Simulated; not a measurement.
Pr+, configuration [Xe] 4f3 6s1. All-electron calculation, Dirac Kohn-Sham, PBE, spin-unpolarised, spherical densities, finite nucleus; open shells fill j = l - 1/2 first; Fermi nuclear charge, rms radius 4.8919 fm. Program: a radial shooting solver on a logarithmic mesh with Libxc functionals.

Radial electron density D(r) = 4 pi r^2 rho(r):

| r (bohr) | D(r) (e/bohr) |
|---|---|
| 0.00115 | 3.789 |
| 0.001338 | 4.877 |
| 0.001571 | 6.334 |
| 0.001828 | 8.085 |
| 0.002129 | 10.27 |
| 0.002478 | 12.96 |
| 0.002885 | 16.25 |
| 0.003358 | 20.22 |
| 0.00391 | 24.93 |
| 0.004552 | 30.41 |
| 0.005341 | 36.99 |
| 0.006218 | 43.90 |
| 0.007239 | 51.24 |
| 0.008427 | 58.68 |
| 0.009811 | 65.75 |
| 0.01142 | 71.88 |
| 0.0133 | 76.46 |
| 0.01548 | 78.96 |
| 0.01816 | 79.08 |
| 0.02115 | 77.02 |
| 0.02462 | 73.73 |
| 0.02866 | 70.65 |
| 0.03336 | 69.58 |
| 0.03884 | 72.04 |
| 0.04522 | 78.50 |
| 0.05264 | 87.74 |
| 0.06177 | 97.17 |
| 0.07191 | 101.9 |
| 0.08372 | 99.84 |
| 0.09746 | 91.60 |
| 0.1135 | 81.48 |
| 0.1321 | 75.50 |
| 0.1538 | 77.19 |
| 0.179 | 84.13 |
| 0.2101 | 88.54 |
| 0.2446 | 82.28 |
| 0.2847 | 65.56 |
| 0.3315 | 46.38 |
| 0.3859 | 34.53 |
| 0.4492 | 33.33 |
| 0.5229 | 37.37 |
| 0.6088 | 38.50 |
| 0.7144 | 32.80 |
| 0.8317 | 23.80 |
| 0.9682 | 16.02 |
| 1.127 | 11.54 |
| 1.312 | 9.475 |
| 1.528 | 7.997 |
| 1.778 | 6.155 |
| 2.07 | 4.101 |
| 2.43 | 2.307 |
| 2.828 | 1.243 |
| 3.293 | 0.7059 |
| 3.833 | 0.4535 |
| 4.463 | 0.3020 |
| 5.195 | 0.1806 |
| 6.048 | 0.08913 |
| 7.041 | 0.03454 |
| 8.262 | 0.009282 |
| 9.619 | 0.001879 |
| 11.2 | 0.0002596 |

D(r) has 4 maxima, at r = 0.0169, 0.0743, 0.208, 0.580 bohr, and minima at 0.0326, 0.137, 0.421 bohr, inside which lie 2.01, 11.17, 29.02 electrons.

Timing: the calculation behind this needed 0.23 s (wall time) on one thread of Arm Neoverse N1. The host was shared with other jobs, which can slow a run.
